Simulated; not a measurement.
Results of a calculation; reference values are marked as such.
Kinetic energies: the exact non-interacting value of the Kohn-Sham orbitals and orbital-free approximations, in hartree. Species: Mo [Kr] 4d5 5s1; He+ 1s1; Bh [Rn] 5f14 6d5 7s2. Level of theory: non-relativistic Kohn-Sham, r2SCAN, spin-polarised, spherical densities, point nucleus; meta-GGA in the generalised Kohn-Sham scheme (a radial shooting solver on a logarithmic mesh with Libxc functionals). Every spin shell is full or empty, so the densities are truly spherical. Functionals are evaluated on that one density, not self-consistently.

functional           Mo      He+       Bh
exact           3975.74  2.00016  36733.7
Thomas-Fermi     3754.7   1.8320    35197
von Weizsacker   1751.8   2.0002    11791
TF + vW/5        4105.1   2.2320    37555
LC94             3979.4   2.0443    36752
APBEK            3981.9   2.0412    36757
revAPBEK         3989.8   2.0591    36800
Thakkar          3956.4   2.0483    36425
Pearson          3937.8   1.9528    36461
LKT              4793.7   3.2506    41982
DePristo-Kress   3974.0   2.0570    36665
Ernzerhof        3961.7   2.1320    36572

Cost: 3 timed runs behind this took 0.05 to 0.33 s of wall time each, on one thread (processor not recorded).
